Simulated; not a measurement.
Harmonic frequencies (cm⁻¹) at PBE0-D4/def2-TZVP from the program: 36, 66, 92, 212, 242, 265, 374, 393, 454, 530, 587, 635, 666, 805, 879, 903, 929, 929, 1677, 1936, 2211, 2222, 2238, 3959.

Each molecule was computed in one conformer, which needn't be the lowest.

(1) Which molecule is it?
A. `[OH][Al]1[CH2][SiH]1O`
B. `O=[C]([SiH3])[AlH][OH]`
C. `OC[SiH](Cl)[SeH]`
D. `CC(=S)[SiH](F)Cl`

Results:

(1) B.

Wall times of runs on species here: PBE0-D4/def2-TZVP vibrational analysis (4 runs), 73 s to 8 min each. They ran on 4 threads of various Arm Neoverse and Intel Xeon processors (where recorded). Some shared hosts; development build.
